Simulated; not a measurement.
Input file for the program: R-SVWN5/def2-TZVPPD on NH3 (SMILES N). The basis file is the Basis Set Exchange's JSON of that set.

Input:
```yaml
crystal:
  periodic: [false, false, false]
  atoms:
    - {symbol: N, position_ang: [0.00000000, -0.00002166, 0.27906864]}
    - {symbol: H, position_ang: [-0.00000000, 0.94280068, -0.09306197]}
    - {symbol: H, position_ang: [0.81651180, -0.47143951, -0.09305334]}
    - {symbol: H, position_ang: [-0.81651180, -0.47143951, -0.09305334]}
basis:
  gaussian:
    orbitals: def2-TZVPPD.json
hamiltonian:
  xc: {name: SVWN5}
scf: {lower_state_search: off}
```

It printed:

```
WARN dft: RAYON_NUM_THREADS=4 ignored (pool sized by the plan → 4); use --threads N
Functional definition: SVWN5
these checks for a lower state are left out or cut short: stability, starts, cluster_reference, orbital_swaps, neighbouring_geometries, increment
integrals: 0.01 GiB planned
356 factors; their error is unknown
mean field: 0.16 GiB planned
mean field evaluation 1: about -1518.0404 eV, gradient 6.9e1 eV
mean field evaluation 2: about -1490.2058 eV, gradient 1.2e2 eV
mean field evaluation 4: about -1526.7066 eV, gradient 1.8e0 eV
mean field evaluation 8: about -1526.7077 eV, gradient 2.7e-2 eV
mean field -1526.70767249 eV, -56.1054721244 hartree, gradient 6.6e-6 eV, S^2 0.000000; 0 other end points of the search recorded, 0 dependent functions left out
reference -1526.70769790 eV, -56.1054730584 hartree; 5, 5 occupied and 83, 83 virtual orbitals, 356 factors
Total energy: -1526.70769790 eV, -56.1054730584 hartree
Checks for a lower state left out: stability, starts, cluster_reference, orbital_swaps, neighbouring_geometries, increment
```

Self-consistency was reached.

Cost: roughly 0.4 core-seconds.
